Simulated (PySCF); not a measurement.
Computed with PBE-D3(BJ)/def2-TZVP // B3LYP-D3(BJ)/def2-TZVP (PySCF). All species are isolated molecules in the gas phase. One relaxed conformer stands for a flexible species; it need not be the lowest. Delta-SCF ions had no search for a lower state. Excitations are Tamm–Dancoff values on a coarser integration grid. The basis has no diffuse functions, so Rydberg states are missing or too high.

Reference species (SMILES): `BC(=O)O` (neutral, multiplicity 1).

```json
{
 "T1 excitation (TDA)": "3.35 eV",
 "vertical ionisation energy (Delta-SCF)": "10.58 eV",
 "HOMO": "-6.82 eV",
 "HOMO–LUMO gap": "3.77 eV"
}
```

Changed species: `B=C(O)O`.

### Question
What does the change do to the T1 excitation (TDA), vertical ionisation energy (Delta-SCF), HOMO and HOMO–LUMO gap?

### Answer
the T1 excitation (TDA) decreases by 1.96 eV, to 1.39 eV; the vertical ionisation energy (Delta-SCF) falls by 2.37 eV, to 8.21 eV; the HOMO rises by 2.05 eV, to -4.77 eV; the HOMO–LUMO gap falls by 1.86 eV, to 1.91 eV.
